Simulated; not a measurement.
Consider the formal exchange of groups at a C–C bond: `CCCC(C)(C)CC` + `F[SiH](Cl)S[SiH2]Cl` → `C[Si@@H](Cl)S[Si@@H](F)Cl` + `CCCC(C)(C)C`.

Calculated with an electronic-structure code (gas phase, PBE0-D4/def2-TZVP geometries, no zero-point term in ΔE). CCSD(T)/CBS adds triple-zeta CCSD(T) − MP2 to the extrapolated MP2 energy (def2 sets, frozen cores). Functionals use def2-TZVPP. B3LYP here is the variant with VWN-RPA as its local correlation; programs differ in this. One conformer a species, not always the lowest.

```tsv
level	ΔE (kcal/mol)	difference from CCSD(T)/CBS
PBE-D4	-15.3	-0.6
r2SCAN-D4	-16.0	-1.3
PBE0-D4	-15.3	-0.6
B3LYP-D4	-15.1	-0.4
ωB97X-V	-14.6	0.1
B2PLYP	-15.4	-0.7
PBE	-15.7	-1.0
PBE0	-15.6	-0.9
B3LYP	-15.6	-0.9
HF/def2-TZVPP	-14.9	-0.2
MP2/def2-TZVPP	-14.9	-0.2
SCS-MP2/def2-TZVPP	-14.3	0.4
CCSD/def2-TZVPP	-14.3	0.4
MP2/def2-QZVPP	-15.1	-0.4
MP2/CBS(def2)	-15.3	-0.6
CCSD/CBS(def2)	-14.7	0.0
CCSD(T)/CBS	-14.7	0
```

Largest T1 diagnostic among the species: 0.011.

CCSD(T)/CBS has its own doubt, a few kJ/mol and more with outer-core shells, so smaller differences from it don't rank the levels.

Wall-clock times of runs on species here (9 to 26 atoms): PBE0-D4/def2-TZVPP single point (4 runs), 1.9 to 4.9 s each; CCSD(T)/def2-TZVPP single point (4 runs), 6.5 to 38 s each. They ran on one NVIDIA H100 GPU, with 2 to 6 threads of AMD EPYC 7R13 (where recorded). Some hosts and some GPUs were shared, so the times are rough. The program was a development build.
